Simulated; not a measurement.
Species: Sb35+. Configuration: [Ne] 3s1.75 3p4 3d0.25 (fractional occupations, a model configuration). Method: Dirac Kohn-Sham, exchange-only B88, spin-unpolarised, spherical densities, point nucleus; open shells are shared between the two j in proportion to 2j + 1; computed with a radial shooting solver on a logarithmic mesh with Libxc functionals.

Normalised radial functions P(r) = r R(r) (large component), r in bohr:

r	2p3/2	3d5/2
0.001217	0.0054	0.0000
0.001523	0.0083	0.0000
0.00189	0.0126	0.0000
0.002346	0.0190	0.0001
0.002935	0.0291	0.0001
0.003642	0.0437	0.0002
0.004521	0.0653	0.0005
0.00561	0.0972	0.0009
0.007019	0.1457	0.0017
0.008711	0.2134	0.0031
0.01081	0.3095	0.0056
0.01353	0.4491	0.0105
0.01679	0.6330	0.0189
0.02083	0.8753	0.0337
0.02607	1.1950	0.0604
0.03235	1.5662	0.1039
0.04015	1.9809	0.1747
0.04983	2.3982	0.2859
0.06234	2.7628	0.4597
0.07737	2.9609	0.6969
0.09603	2.9264	1.0051
0.1201	2.6029	1.3779
0.1491	2.0529	1.7322
0.1851	1.3935	1.9898
0.2315	0.7674	2.0452
0.2873	0.3423	1.8272
0.3566	0.1150	1.3775
0.4426	0.0272	0.8420
0.5537	0.0039	0.3841
0.6872	0.0003	0.1297
0.8529	0.0000	0.0293

2p3/2: eigenvalue -5964.9 eV, 0 radial nodes, <r> = 0.107 bohr, 90 % of the charge inside 0.174 bohr. 3d5/2: eigenvalue -2146.7 eV, 0 radial nodes, <r> = 0.257 bohr, 90 % of the charge inside 0.392 bohr.

The calculation behind this took 0.1 s on one thread (processor not recorded).
